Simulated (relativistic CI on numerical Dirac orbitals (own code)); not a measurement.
# Line list: Electric-dipole lines, Th⁷³⁺

These numbers are calculated, not measured: Dirac-Coulomb-Breit CI, orbitals from a KLI potential per configuration, model QED, unscaled Slater integrals (own radial code, finite nucleus).

Configuration list (outside the closed core [Ne]): 3s2.3p5, 3s2.3p4.3d, 3s.3p6, 3s.3p5.3d, 3s.3p4.3d2, 3p6.3d, 3s2.3p3.3d.4p, 3s2.3p4.4s, 3s.3p4.3d.4s, 3p6.4s, 3s2.3p4.4p, 3p6.4p, 3s2.3p3.3d2, 3s2.3p2.3d3, 3s.3p3.3d3, 3s2.3p2.3d2.4s, 3s2.3p2.3d2.4p. Double excitations out of closed p, d and f shells are left out; levels of such configurations are missing from the list, as are those of other unlisted configurations, and high levels can miss mixing partners.

```
λ vac (Å)                     Lower                       Upper   A (s⁻¹)        gf  Branching (%)
   9.4525  3s2.3p3.3d2 2G°_7/2 [16]    3s2.3p2.3d3 2F_5/2 [177]  3.03e+13  2.43e+00           72.3
   9.5439     3s2.3p4.3d 2F_7/2 [5]    3s2.3p3.3d2 2D°_5/2 [94]  3.16e+13  2.59e+00           85.6
   9.5540     3s2.3p4.3d 2D_3/2 [2]    3s2.3p3.3d2 4P°_1/2 [91]  3.25e+13  8.89e-01           90.3
   9.5734     3s2.3p4.3d 4F_9/2 [8]   3s2.3p3.3d2 4D°_7/2 [145]  2.93e+13  3.23e+00           98.6
   9.5838     3s2.3p4.3d 4D_5/2 [3]    3s2.3p3.3d2 4D°_3/2 [93]  2.53e+13  1.39e+00           82.0
   9.5847     3s2.3p4.3d 2D_3/2 [6]    3s2.3p3.3d2 2D°_3/2 [97]  3.19e+13  1.76e+00           85.4
   9.6040     3s2.3p4.3d 2F_7/2 [7]   3s2.3p3.3d2 2D°_5/2 [142]  1.84e+13  1.53e+00           93.7
   9.6485     3s2.3p4.3d 4D_5/2 [3]    3s2.3p3.3d2 2D°_5/2 [89]  1.36e+13  1.14e+00           74.4
   9.6533       3s2.3p5 2P°_3/2 [1]      3s2.3p4.3d 2P_1/2 [57]  3.59e+13  1.00e+00          100.0
   9.6564     3s2.3p4.3d 2F_7/2 [5]    3s2.3p3.3d2 2F°_7/2 [90]  2.55e+13  2.85e+00           89.8
   9.6637    3s2.3p4.3d 2D_5/2 [12]   3s2.3p3.3d2 2F°_7/2 [155]  1.85e+13  2.07e+00           75.2
   9.7213    3s2.3p4.3d 2D_5/2 [10]   3s2.3p3.3d2 2F°_7/2 [148]  1.62e+13  1.84e+00           89.6
   9.7582       3s2.3p5 2P°_3/2 [1]      3s2.3p4.3d 2P_3/2 [56]  1.53e+13  8.73e-01           99.9
   9.7750     3s2.3p4.3d 4F_9/2 [8]  3s2.3p3.3d2 4G°_11/2 [127]  1.37e+13  2.36e+00           99.9
   9.7788     3s2.3p4.3d 4F_9/2 [8]   3s2.3p3.3d2 2G°_9/2 [126]  1.11e+13  1.60e+00           99.1
   9.7874     3s2.3p4.3d 2F_7/2 [7]   3s2.3p3.3d2 4F°_9/2 [124]  1.17e+13  1.68e+00           92.8
   9.7879  3s2.3p3.3d2 2G°_7/2 [16]    3s2.3p2.3d3 2G_7/2 [168]  2.34e+13  2.69e+00           98.8
   9.7949       3s2.3p5 2P°_3/2 [1]      3s2.3p4.3d 2D_5/2 [55]  1.48e+13  1.28e+00           99.9
   22.147     3s2.3p4.3d 2F_7/2 [5]    3s2.3p3.3d2 2G°_9/2 [29]  1.70e+12  1.25e+00           99.0
   22.288       3s2.3p5 2P°_3/2 [1]      3s2.3p4.3d 2D_5/2 [12]  1.88e+12  8.39e-01          100.0
```

Terms are leading LS components. Brackets give the number of a level in order of energy, since labels repeat. The list gives strong lines, with weight on those to low levels, without lines whose two gauges differ by over a factor of 2.5, among the lowest 200 of 2504 levels, so that lines to higher ones, which can be the strongest, are missing. Levels whose partners in the same complex of configurations lie outside the list can be far off, and so can their lines. Rates are taken at the computed energies, electric ones in the length gauge.

At this charge energies of transitions that change n are usually good to better than 1 %, and those within a shell (Δn = 0) to a few per cent.

LS names give the leading component of a level, which can be under half, so a name can repeat, a term be missing and a line seem to break the LS rules.

Run time: the calculation behind this took 1.3 s (wall time) on one thread of Arm Neoverse V2. The host was shared with other jobs.
